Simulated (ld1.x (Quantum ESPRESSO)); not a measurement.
# Building the RRKJ potential for lutetium (PBE, scalar-relativistic).

ld1.x (Quantum ESPRESSO) 7.5 input, shortened:

```
&input
   title='Lu', zed=71., rel=1, dft='PBE', iswitch=3,
   config='[Xe] 4f14 5d1 6s1.5 6p0.5'
 /
 &inputp
   pseudotype=2, tm=.false., rho0=0.005, lloc=-1, rcloc=1.45,
   nlcc=.false.
 /
4
5S  1  0   2.00   0.00  1.95  1.95  0.0
5P  2  1   6.00   0.00  1.25  1.25  0.0
5D  3  2   1.00   0.00  2.05  2.05  0.0
4F  4  3  14.00   0.00  1.15  1.15  0.0
 &test
   configts(1)='4f14 5s2 5p6 5d1 6s1.5 6p0.5'
 /
```

Occupied shells without a wave of their own: 6p, 6s. They enter only through the test configuration that unscreens the potential.

All-electron outer shells of the reference configuration (PBE, scalar-relativistic, ld1.x):

```json
{"shell": "4p", "level (eV)": "-358.92", "outermost node (bohr)": "0.25", "outermost maximum (bohr)": "0.47"}
{"shell": "4d", "level (eV)": "-192.65", "outermost node (bohr)": "0.23", "outermost maximum (bohr)": "0.48"}
{"shell": "5s", "level (eV)": "-61.81", "outermost node (bohr)": "0.57", "outermost maximum (bohr)": "1.04"}
{"shell": "5p", "level (eV)": "-32.40", "outermost node (bohr)": "0.61", "outermost maximum (bohr)": "1.19"}
{"shell": "4f", "level (eV)": "-10.36", "outermost node (bohr)": "–", "outermost maximum (bohr)": "0.47"}
{"shell": "6s", "level (eV)": "-5.10", "outermost node (bohr)": "1.41", "outermost maximum (bohr)": "3.04"}
{"shell": "5d", "level (eV)": "-2.31", "outermost node (bohr)": "0.68", "outermost maximum (bohr)": "1.82"}
{"shell": "6p", "level (eV)": "-1.68", "outermost node (bohr)": "1.73", "outermost maximum (bohr)": "4.21"}
```

**Question.** Is a potential produced?

**Answer.** No. ld1.x (Quantum ESPRESSO) 7.5 stopped with "compute_phi: phi has nodes before r_c": the RRKJ expansion in Bessel functions gave a pseudo-wave with a node inside its radius. Before that it printed "This function has    1 nodes for 0 < r <    1.237".

Time and hardware: the run behind this lasted 0.15 s of wall time on one thread (processor not recorded).
